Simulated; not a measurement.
The numbers below are computed, except where a source is named.
All-electron atom: Rn68+ in [Ar] (the NIST ground configuration).

Code: a radial shooting solver on a logarithmic mesh with Libxc functionals. Model: scalar-relativistic Kohn-Sham, exchange-only LDA, spin-polarised, spherical densities, point nucleus.

Energy parts (hartree):
| part | energy |
|---|---|
| total | -18190.0800 |
| kinetic | 21561.0733 |
| electron-nucleus | -41338.7975 |
| Hartree | 1787.5809 |
| exchange | -199.9367 |

Orbitals (lengths in bohr, moments of r in powers of bohr; <r^-3> diverges for s and p1/2; r(max) is where P^2 peaks):
1s: occ. 2; eigenvalue (hartree) -3828.606; r(max) 0.009122
2s: occ. 2; eigenvalue (hartree) -860.3900; r(max) 0.05323
2p: occ. 6; eigenvalue (hartree) -760.8791; <r^-3> 36430; r(max) 0.04470
3s: occ. 2; eigenvalue (hartree) -337.3141; r(max) 0.1452
3p: occ. 6; eigenvalue (hartree) -308.5415; <r^-3> 10090; r(max) 0.1447

The highest occupied level is 3p at -8395.8 eV. The density falls to 0.001 e/bohr^3 at r = 0.50 bohr.

Cost: the calculation behind this took 0.12 s of wall time on one thread (processor not recorded).
